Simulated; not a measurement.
Sm18+, 44 electrons, occupied as [Kr] 4d8.

Calculated with a radial shooting solver on a logarithmic mesh with Libxc functionals: scalar-relativistic Kohn-Sham, PBEsol, spin-polarised, spherical densities, finite nucleus; open shells are filled with parallel spins first (spin-orbit coupling, left out, can overturn this in heavy ions); Fermi nuclear charge, rms radius 5.0819 fm.

Energy parts (eV):
total: -280455.71
kinetic: 299960.03
electron-nucleus: -662954.68
Hartree: 88400.13
exchange-correlation: -5861.19

Orbitals (lengths in bohr, moments of r in powers of bohr; r(max) is where P^2 peaks):
orbital  occ.  eigenvalue (eV)   r(max)
1s up       1        -47096.70  0.01450
1s down     1        -47096.67  0.01450
2s up       1        -8069.388  0.08219
2s down     1        -8068.101  0.08218
2p up       3        -7247.617  0.06636
2p down     3        -7246.589  0.06636
3s up       1        -2112.475   0.2336
3s down     1        -2111.773   0.2336
3p up       3        -1855.535   0.2289
3p down     3        -1854.763   0.2289
3d up       5        -1508.315   0.1874
3d down     5        -1507.202   0.1875
4s up       1        -744.7419   0.5295
4s down     1        -741.4911   0.5294
4p up       3        -656.1624   0.5485
4p down     3        -652.9490   0.5484
4d up       5        -531.7744   0.5601
4d down     3        -528.6134   0.5601

The highest occupied level is 4d down at -528.61 eV. Spin moment in Bohr magnetons: 2. For comparison, the ionisation energy in NIST's Atomic Spectra Database is 543 eV (theoretical). In exact Kohn-Sham theory the highest level is minus the ionisation energy, but local and semilocal functionals leave it too shallow, through self-interaction and a potential that decays too fast; potentials with the right tail come closer. The electron density at the nucleus is 5.558e+05 e/bohr^3 (large components only). The spin density at the nucleus is -4.976 e/bohr^3 (1s -0.555, 2s -4.499, 3s -0.621, 4s 0.699).

Cost: the run behind this took 0.15 s of wall time on one thread (processor not recorded).
